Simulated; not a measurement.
A set of 12 reactions (substitution), with CCSD(T)/CBS values in kJ/mol:

```
                                                                             reaction     ΔE
                                                   `CCCCCCl` + HCl → `ClCCCCl` + `CC`   22.1
                                 `CO[SiH](C)N` + `C/N=C\N` → `C/N=C/NC` + `CO[SiH2]N`   64.6
                                         `C=CCS[SiH3]` + CH₃SH → `CSCS[SiH3]` + `C=C`    9.7
`[CH3][Sb]([NH2])[SH]` + `[F][Al]([F])[SeH]` → `C[Se][Al]([F])[F]` + `[NH2][SbH][SH]`   48.1
                               `O[SiH2]C[SiH2]S` + H₂Se → `S[SiH2]C[SeH]` + `O[SiH3]`   61.4
                                   `C[Se]BF` + `CN[SiH2]O` → `CN[SiH2]OC` + `FB[SeH]`   52.9
                                              `N=CBN` + `CNC=O` → `CN(C=N)C=O` + `BN`    2.3
               `BC(=C)C` + `[OH][Sn]([F])([F])[F]` → `C[O][Sn]([F])([F])[F]` + `BC=C`   65.9
                `C=C[Si@H](O)[Si@@H](O)Cl` + `O=CO` → `C=COC=O` + `O[SiH2][SiH](O)Cl`   85.3
                                   `C/C=C/O` + `[AlH2][SH]` → `C/C=C\[S][AlH2]` + H₂O  -23.0
                                        `O=COC[SiH2]Cl` + H₂S → `O=COCS` + `[SiH3]Cl`   38.7
                                                    `BCSBO` + `C=N` → `BCN=C` + `OBS`   33.5
```

Isolated molecules relaxed with PBE0-D4/def2-TZVP; ΔE leaves out vibrations. CCSD(T)/CBS adds triple-zeta CCSD(T) − MP2 to the extrapolated MP2 energy (def2 sets, frozen cores). This one scheme is used for every species. Double bonds are as drawn, so ΔE can hold a change between cis and trans. Functionals use def2-TZVPP. B3LYP here is the variant with VWN-RPA as its local correlation; programs differ in this. Elements past krypton have def2 core potentials. For Sb, Se, Sn outer-core shells are correlated without core-valence functions, which leaves a few kJ/mol of doubt a bond. Scalar relativity is left out up to krypton. One conformer a species, not always the lowest. Close contacts that the SMILES don't draw, and that count in the energies: S···B 2.14 Å in `BCSBO`.

Q: Give the mean, mean absolute and largest difference (level minus CCSD(T)/CBS, kJ/mol) for: ωB97M-V, B2PLYP, PBE, r2SCAN, PBE0, B3LYP, HF/def2-TZVPP, MP2/def2-TZVPP, SCS-MP2/def2-TZVPP, CCSD/def2-TZVPP, CCSD(T)/def2-TZVPP, HF/def2-QZVPP, MP2/def2-QZVPP, CCSD/CBS(def2). (Estimate.)

A: Computed: 
```json
{"level": "ωB97M-V", "mean": "-0.6", "mean absolute": "2.8", "largest": "8.2"}
{"level": "B2PLYP", "mean": "-2.5", "mean absolute": "6.2", "largest": "18.7"}
{"level": "PBE", "mean": "-2.5", "mean absolute": "5.6", "largest": "15.5"}
{"level": "r2SCAN", "mean": "-1.4", "mean absolute": "4.1", "largest": "9.5"}
{"level": "PBE0", "mean": "-1.6", "mean absolute": "4.9", "largest": "12.8"}
{"level": "B3LYP", "mean": "-3.7", "mean absolute": "10.4", "largest": "32.6"}
{"level": "HF/def2-TZVPP", "mean": "-5.3", "mean absolute": "15.8", "largest": "45.6"}
{"level": "MP2/def2-TZVPP", "mean": "0.1", "mean absolute": "3.7", "largest": "-9.4"}
{"level": "SCS-MP2/def2-TZVPP", "mean": "-2.1", "mean absolute": "3.6", "largest": "-5.9"}
{"level": "CCSD/def2-TZVPP", "mean": "-0.3", "mean absolute": "4.2", "largest": "14.5"}
{"level": "CCSD(T)/def2-TZVPP", "mean": "-0.4", "mean absolute": "2.6", "largest": "7.4"}
{"level": "HF/def2-QZVPP", "mean": "-5.4", "mean absolute": "15.9", "largest": "44.9"}
{"level": "MP2/def2-QZVPP", "mean": "0.4", "mean absolute": "4.2", "largest": "-11.9"}
{"level": "CCSD/CBS(def2)", "mean": "0.1", "mean absolute": "2.2", "largest": "-8.3"}
```

The largest T1 diagnostic in the set is 0.016, for `O=CO` (customary mark 0.02).

CCSD(T)/CBS is a level of theory with its own doubt, and the functionals carry their triple-zeta basis error, so these figures describe this set and don't rank the functionals.

Wall-clock times of runs on species here (2 to 17 atoms): PBE0-D4/def2-TZVPP single point (48 runs), 0.2 to 6 s each on 2 to 4 threads, plus one NVIDIA H100 GPU for 4 of the runs; B97M-V/def2-TZVPP single point (37 runs), 0.55 to 18 s each on 2 to 4 threads, plus one NVIDIA H100 GPU for one of the runs; CCSD(T)/def2-QZVPP single point (13 runs), 0.95 s to 8 min each on 2 to 4 threads, plus one NVIDIA H100 GPU for 2 of the runs; MP2/def2-QZVPP single point (35 runs), 3.7 to 45 s each on 2 to 4 threads, plus one NVIDIA H100 GPU for 4 of the runs; CCSD(T)/def2-TZVPP single point (48 runs), 0.25 s to 6.5 min each on 2 to 4 threads, plus one NVIDIA H100 GPU for 5 of the runs; PBE0-D4/def2-TZVP vibrational analysis (36 runs), 0.8 s to 4.7 min each on 2 to 4 threads. They ran on various AMD EPYC, Arm Neoverse and Intel Xeon processors (where recorded). Some hosts and some GPUs were shared with other jobs. The program was a development build.
